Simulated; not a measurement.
Values are calculated unless marked as measured or tabulated.
All-electron atom: the potassium ion K4+ in [Ne] 3s2 3p3 (the NIST ground configuration).

Code: a radial shooting solver on a logarithmic mesh with Libxc functionals. Model: Dirac Kohn-Sham, PBEsol, spin-unpolarised, spherical densities, finite nucleus; open shells fill j = l - 1/2 first; Fermi nuclear charge, rms radius 3.4349 fm.

Energy parts (eV):
total: -16216.346
kinetic: 16330.885
electron-nucleus: -37731.645
Hartree: 6020.969
exchange-correlation: -836.555

Orbitals (lengths in bohr, moments of r in powers of bohr; r(max) is where P^2 peaks):
| orbital | occ. | eigenvalue (eV) | r(max) | <r^4> | small-component weight |
|---|---|---|---|---|---|
| 1s1/2 | 2 | -3582.738 | 0.05306 | 0.0002019 | 4.59e-03 |
| 2s1/2 | 2 | -416.0894 | 0.3181 | 0.05606 | 7.58e-04 |
| 2p1/2 | 2 | -345.3981 | 0.2609 | 0.04709 | 7.37e-04 |
| 2p3/2 | 4 | -342.4908 | 0.2628 | 0.04823 | 7.31e-04 |
| 3s1/2 | 2 | -89.3514 | 1.037 | 3.794 | 1.63e-04 |
| 3p1/2 | 2 | -71.5769 | 1.077 | 5.100 | 1.43e-04 |
| 3p3/2 | 1 | -71.2154 | 1.082 | 5.183 | 1.42e-04 |

The highest occupied level is 3p3/2 at -71.215 eV. The density falls to 0.001 e/bohr^3 at r = 2.72 bohr. The electron density at the nucleus is 5187 e/bohr^3. For comparison, the ionisation energy in NIST's Atomic Spectra Database is 82.7 eV (semi-empirical). In exact Kohn-Sham theory the highest level is minus the ionisation energy, but local and semilocal functionals leave it too shallow, through self-interaction and a potential that decays too fast; potentials with the right tail come closer.

Beside tabulated values, note that spin-unpolarised runs miss the spin-polarisation part of the exchange energy of open shells.

Timing: the run behind this took 0.06 s (wall time) on one thread (processor not recorded).
